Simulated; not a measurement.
C2H8FNSi can be A, `C[Si](C)(N)F`, or B, `CN([SiH3])CF`.

Calculated with an electronic-structure code (gas phase, PBE0-D4/def2-TZVP geometries, no zero-point term in ΔE). CCSD(T)/CBS is the MP2 limit (def2-TZVPP, def2-QZVPP) plus CCSD(T) − MP2 in def2-TZVPP, frozen cores. DFT in def2-TZVPP. B3LYP here is the variant with VWN-RPA as its local correlation; programs differ in this. One conformer a species, not always the lowest.

A:

```xyz
13

C     0.8317    1.1724   -0.9401
Si   -0.0467   -0.3163   -0.2647
C    -1.5185    0.0652    0.7995
N     1.0606   -1.2515    0.6367
F    -0.6199   -1.1134   -1.5467
H     1.1846    1.8194   -0.1342
H     0.1679    1.7545   -1.5836
H     1.6962    0.8770   -1.5410
H    -1.2349    0.6805    1.6562
H    -1.9756   -0.8530    1.1782
H    -2.2807    0.6003    0.2284
H     1.9915   -1.4245    0.2938
H     0.7438   -2.0106    1.2175
```

B:

Z-matrix (Å, degrees):
```
C
N 1 1.452
H 1 1.095 2 109.9
H 1 1.095 2 112.7 3 120.8
H 1 1.092 2 110.0 3 -118.4
Si 2 1.733 1 119.3 3 151.0
C 2 1.401 1 115.6 3 -50.4
H 6 1.486 2 107.8 1 -52.3
H 6 1.490 2 114.3 1 67.2
H 6 1.484 2 106.9 1 -172.0
F 7 1.405 2 112.7 1 -72.9
H 7 1.095 2 110.9 1 45.0
H 7 1.092 2 110.7 1 168.2
```

(1) Which is lower in electronic energy at CCSD(T)/CBS, and by how much? (Best estimate.)

(2) Give E(B) − E(A) in kJ/mol with CCSD(T)/def2-TZVPP, B3LYP, PBE0-D4, CCSD/def2-TZVPP, B3LYP-D4, r2SCAN-D4, PBE-D4. (An estimate is asked.)

Largest T1 diagnostic: 0.011.

## Answers

(1) The calculation gave: A, by 377.4 kJ/mol.

(2) The calculation gave: CCSD(T)/def2-TZVPP 366.7, B3LYP 361.0, PBE0-D4 363.2, CCSD/def2-TZVPP 368.7, B3LYP-D4 360.9, r2SCAN-D4 375.0, PBE-D4 353.4. None reverses the order clearly.

From PBE to PBE0 (25 % exact exchange), in def2-TZVPP and without D4, E(B) − E(A) moves by +9.8 kJ/mol. In def2-TZVPP, CCSD(T) changes the Hartree–Fock value by +5.1 kJ/mol (the triples alone add −2.0 kJ/mol) and MP2 changes it by +19.3 kJ/mol.

Wall-clock times of runs on species here (13 atoms): PBE-D4/def2-TZVPP single point (2 runs), 2.4 to 3.1 s each; PBE0-D4/def2-TZVPP single point (2 runs), 2.6 to 3.6 s each; B3LYP-D4/def2-TZVPP single point (2 runs), 4.2 to 6 s each; MP2/def2-QZVPP single point (2 runs), 20 to 33 s each; PBE0-D4/def2-TZVP vibrational analysis, 2.5 min; CCSD(T)/def2-TZVPP single point (2 runs), 2.1 to 4.8 min each. They ran on 4 threads of Arm Neoverse V1 or Intel Xeon at 2.8 GHz. The hosts were shared with other jobs. The program was a development build.
